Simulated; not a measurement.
Computed order of ionisation of hassium. At each step one electron was removed from each of the four highest sub-shells of the ion before, moves of one valence electron (up to charge 6) and the configuration listed by NIST were tried, and the lowest configuration was kept. Code: a radial shooting solver on a logarithmic mesh with Libxc functionals. Model: Dirac Kohn-Sham, relativistic LDA (MacDonald-Vosko exchange, VWN5 correlation), spin-unpolarised, spherical densities, finite nucleus; Fermi nuclear charge, rms radius of each element as measured or else 0.836 A^(1/3) + 0.57 fm. Sub-shells are occupied by j as written (lower j first in brackets).

species,lowest configuration found,NIST configuration,margin to the next tried (eV),IE (eV),NIST IE (eV),kind
Hs28+,"[Xe] 4f14 5d10 5f(5/2: 2, 7/2: 0)",-,5.569,728.61,-,
Hs29+,"[Xe] 4f14 5d10 5f(5/2: 1, 7/2: 0)",-,180.73,764.70,-,
Hs30+,[Xe] 4f14 5d10,same,181.60,983.73,984,theory
Hs31+,"[Xe] 4f14 5d(3/2: 4, 5/2: 5)",same,30.228,1022.5,1020,theory
Hs32+,"[Xe] 4f14 5d(3/2: 4, 5/2: 4)",same,30.747,1061.7,1060,theory
Hs33+,"[Xe] 4f14 5d(3/2: 4, 5/2: 3)",same,31.271,1101.2,1101,theory
Hs34+,"[Xe] 4f14 5d(3/2: 4, 5/2: 2)",same,31.801,1141.0,1140,theory
Hs35+,"[Xe] 4f14 5d(3/2: 4, 5/2: 1)",same,32.335,1181.2,1180,theory
Hs36+,"[Xe] 4f14 5d(3/2: 4, 5/2: 0)",same,32.876,1255.2,1253,theory
Hs37+,"[Xe] 4f14 5d(3/2: 3, 5/2: 0)",same,151.21,1297.2,1294,theory
Hs38+,"[Xe] 4f14 5d(3/2: 2, 5/2: 0)",same,151.66,1339.5,1338,theory
Hs39+,"[Xe] 4f14 5d(3/2: 1, 5/2: 0)",same,152.09,1382.1,1379,theory

Reference values: NIST Atomic Spectra Database (exp. = measured, semi-emp. = semi-empirical, theory = theoretical value adopted there). Spin polarisation and multiplet splitting are left out, so open shells lie too high by an amount that depends on their filling.

Beside tabulated values, note that spin-unpolarised runs miss the spin-polarisation part of the exchange energy of open shells.

Run times: 13 timed runs behind this needed 0.12 to 0.17 s of wall time each (median 0.15 s), on one thread (processor not recorded).
